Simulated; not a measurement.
The polonium ion Po17+, configuration [Kr] 4d10 4f14 5s2 5p5. All-electron calculation, Dirac Kohn-Sham, PBE, spin-unpolarised, spherical densities, point nucleus; open shells are shared between the two j in proportion to 2j + 1. Program: a radial shooting solver on a logarithmic mesh with Libxc functionals.

Spin-orbit splittings of the eigenvalues, e(l+1/2) - e(l-1/2), with zeta = 2 splitting/(2l+1) and mean radii in bohr:

shell	occ.	splitting (eV)	zeta (eV)	<r> j=l-1/2	<r> j=l+1/2
2p	6	2458	1638	0.05290	0.06207
3p	6	552.8	368.6	0.1586	0.1753
3d	10	116.8	46.73	0.1520	0.1570
4p	6	138.1	92.05	0.3692	0.4034
4d	10	25.94	10.38	0.4049	0.4155
4f	14	6.209	1.774	0.4163	0.4217
5p	5	34.09	22.72	0.7942	0.8536

Run time: the calculation behind this took 0.21 s of wall time on one thread (processor not recorded).
